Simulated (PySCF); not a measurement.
CHO, charge +1. Atoms are numbered in the order given.

```xyz
3

C      0.0000     0.0000     0.5157
O      0.0000     0.0000    -0.5883
H      0.0000     0.0000     1.6126
```
Charge +1, spin multiplicity 1.

Coordinates come from a r2SCAN-D4/def2-TZVPD optimisation.

Calculation: PySCF with B3LYP/def2-TZVPD.

ESP charges are fitted to the potential on shells at 1.4 to 2.0 van der Waals radii. Atomic charges (e):

```json
[
 {"atom": "C1", "IAO": "0.58", "ESP fit": "0.53", "meta-Löwdin": "0.58"},
 {"atom": "O2", "IAO": "0.07", "ESP fit": "0.12", "meta-Löwdin": "0.11"},
 {"atom": "H3", "IAO": "0.35", "ESP fit": "0.36", "meta-Löwdin": "0.31"}
]
```
